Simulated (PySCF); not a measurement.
**Spinor energies of Ds⁷²⁺ (darmstadtium, charge +72)**

Start: [Kr] 4d2; 4d3/2 filled at m_j = +1/2, +3/2. Calculated with PySCF 2.14 in an even-tempered Gaussian basis (15 s from 15 bohr⁻², ratio 2.8; 14 p from 20 bohr⁻², ratio 2.8; 9 d from 20 bohr⁻², ratio 2.8; 3 f from 71 bohr⁻², ratio 3): generalised Hartree-Fock with the X2C-1e Hamiltonian and a Gaussian nucleus; one run each with spin-orbit coupling (SO) switched off, then screened by Boettger's factors.

```
spinor shell  electrons  ε, spin-free (eV)  ε, screened SO (eV)  weight of nominal j (screened SO)  rms radius, screened SO (bohr)
       1s1/2          2          -187881.3            -187598.3                              1.000                          0.0112
       2s1/2          2           -41882.9             -41786.3                              1.000                          0.0459
       2p1/2          2           -33202.0             -40730.6                              1.000                          0.0376
       2p3/2          4           -33202.0             -30963.4                              1.000                          0.0498
       3s1/2          2           -14570.7             -14535.3                              1.000                           0.118
       3p1/2          2           -12193.2             -14056.2                              1.000                           0.110
       3p3/2          4           -12193.2             -11604.8                              1.000                           0.133
       3d3/2          4           -10664.0             -10915.2                              1.000                           0.114
       3d5/2          6           -10664.0             -10472.0                              1.000                           0.119
       4s1/2          2            -6842.5              -6829.6                              1.000                           0.246
       4p1/2          2            -5993.6              -6628.3                              1.000                           0.239
       4p3/2          4            -5993.6              -5787.5                              1.000                           0.269
       4d3/2          2            -5414.5              -5498.2                              1.000                           0.257
```

```csv
quantity,spin-free,screened SO
E (hartree),-39921.25917,-40247.15456
M_J,2,2
⟨J²⟩,8.000,6.001
⟨L²⟩,12.000,10.444
⟨S²⟩,2.000,1.979
```

Each row is a mean over spinors that exchange with the open shell spreads, by up to 29.480 eV (4p1/2).

Breit and QED terms are absent; they matter most for the inner s and p1/2 levels.

Densities and radii are taken from the X2C orbitals without a picture-change correction, which distorts them close to the nucleus.

Without spin-orbit coupling the j labels of p, d and f shells carry no meaning; the spin-free column gives the mean over the occupied spinors of each nl shell, and its ⟨J²⟩ belongs to a mixture of degenerate components.

Run times: of two timed runs behind this, the shorter took 7 s of wall time and the longer 15 s, on one thread of Arm Neoverse V2. The hosts were shared, so the times are rough. Work shared with other runs, such as the integrals, isn't counted.
